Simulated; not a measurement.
## Worked example: C3H10BN + GeH(SH) → C3H9BS + GeH(NH2)

Species: C3H10BN `CC(C)BN`, singlet; GeH(SH), singlet; C3H9BS `CC(C)BS`, singlet; GeH(NH2), singlet. The partners trade NH2 for SH: B–NH2 and Ge–SH bonds give way to B–SH and Ge–NH2.

Shapes, held fixed at every level: PBE0-D4/def2-TZVP. Flexible molecules stand in one conformer, not always the lowest. Programs: an electronic-structure code. The zero-point and thermal change to 298 K, harmonic and unscaled (PBE0-D4/def2-TZVP), is -2.6 kJ/mol.

At CCSD(T)/def2-TZVPP; 1 Eh = 2625.50 kJ/mol:

```
 species   energy (Eh)
 C3H10BN   -199.623798
 GeH(SH)  -2474.532956
  C3H9BS   -542.063262
GeH(NH2)  -2132.067765
```

**Question.** Work out ΔH(298 K) of the reaction at this level.

**Answer.** 
1. Products less reactants: (-542.063262) + (-2132.067765) − [(-199.623798) + (-2474.532956)] = 0.025727 Eh = +67.5 kJ/mol.
2. With the thermal change: +67.5 + (-2.6) = +64.9 kJ/mol.

Other levels give +65.9 (CCSD(T)/def2-SVP) to +75.7 kJ/mol (BHLYP-D4/def2-TZVPP). No measured value is set beside it here. Relativity is left out for Ge. Outer-core shells of Ge are correlated in most correlated rows, in sets that cover them unevenly.

Timing: 32 timed runs behind this (inputs of 4 to 15 atoms) took 1 s to 14 min of wall time each (median 5 s), on 2 to 4 threads of Arm Neoverse V1 (where recorded). Some hosts were shared, and the program was a development build.
